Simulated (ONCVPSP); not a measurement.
# How hard is this thorium ONCV potential?

- Element: thorium (Th)
- Generator: ONCVPSP 4.0.1
- Type: optimised norm-conserving Vanderbilt (ONCV)
- Functional: PBE
- Relativity: scalar-relativistic
- Frozen core: [Xe] 4f14 5d10
- Valence charge: 12
- Reference configuration: 6s2 6p6 6d2 7s2
- Partial waves: 6s+7s: rc 2.20 bohr, ncon 4, nbas 7, qcut 4.9 1/bohr, 2 projectors; 6p: rc 1.85 bohr, ncon 4, nbas 9, qcut 4.8 1/bohr, 2 projectors, debl 1.3 Ha; 6d: rc 3.70 bohr, ncon 4, nbas 9, qcut 3.6 1/bohr, 3 projectors, debl 1.9 Ha; f scattering state at 0.07 Ha: rc 3.10 bohr, ncon 4, nbas 8, qcut 3.5 1/bohr, 1 projector
- Local potential: polynomial inside 1.55 bohr (lpopt 5, dvloc0 1 Ha)
- Core correction: polynomial model core, fcfact 0.45

In the f channel the program set the typed energies aside and used -0.140 Ha.

Task: For each optimised wave give the share of its norm inside rc, the residual kinetic energy above qcut (Ha) and the cutoffs (Ha) for errors of 10, 1, 0.1 and 0.01 mHa per electron.

Result:

```tsv
wave	norm inside rc	residual KE	10 mHa	1 mHa	0.1 mHa	0.01 mHa
6s	0.908	7.7e-05	7.8	10.0	12.0	25.1
7s	0.060	6.0e-05	6.6	9.4	11.6	20.1
6p	0.520	1.2e-03	8.4	12.0	60.8	79.8
p projector 2	0.139	1.1e-03	8.1	11.7	45.4	99.7
6d	0.725	1.8e-06	3.2	4.3	5.1	5.9
d projector 2	0.241	2.1e-04	4.2	5.5	7.9	18.4
d projector 3	0.177	3.3e-04	5.5	6.4	8.1	29.5
f projector 1	0.948	7.9e-02	22.0	28.7	37.7	57.8
```

The occupied waves need 12 Ha and 61 Ha for 1 and 0.1 mHa. Note: ghosts flagged at negative energy: s at -0.04 eV; GHOST(+) flagged for p at 97.6 eV, d at 225.3 eV. A true bound ghost makes a file unfit for plane-wave use.

Cost: the ONCVPSP run behind this took 7.8 s on one thread (processor not recorded).
